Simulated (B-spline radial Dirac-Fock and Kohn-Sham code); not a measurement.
**Fm: non-radiative channels of the 4d5/2 vacancy**

System: the Fm atom, configuration 1s2 2s2 2p6 3s2 3p6 3d10 4s2 4p6 4d10 4f14 5s2 5p6 5d10 5f12 6s2 6p6 7s2.

Calculated with a B-spline atomic structure program, using independent-particle radiative and Coulomb Auger rates from relativistic LDA hole-state orbitals, with Dirac-Fock energies. Kinetic energies are configuration averages from the vacuum level; the two-hole energies are estimated from single-hole states.

```
transition  kinetic energy (eV)  width (meV)  share (%)
   N5-N7O2                    –          990       14.4
   N5-N6O3                    –          110        1.6
   N5-N7O3                    –          841       12.3
   N5-N6O5                    –          757       11.0
   N5-N7O4                    –          848       12.4
   N5-N7O5                    –         1470       21.4
   N5-N7P1                    –          173        2.5
   N5-N7P2                    –          150        2.2
   N5-O1O5                387.0         95.2        1.4
   N5-N7P3                    –          109        1.6
   N5-N7O7                    –          115        1.7
   N5-O2O5                470.2         91.0        1.3
   N5-O3O5                567.6          117        1.7
   N5-O4O5                690.1          119        1.7
   N5-O5O5                704.8          132        1.9
   N5-O5O7                844.2          101        1.5
```

A dash stands for an energy that rests on an unreliable hole state.

Coster-Kronig rates are the weakest part of this model and often come out 1.5 to 2.5 times too large. The listed channels hold 91 % of the non-radiative rate. Summed by principal shells, of 6.85 eV in all: NNO 77.9 %, NOO 14.0 %, NNP 6.8 %, NOP 0.9 %, NNQ 0.3 %.
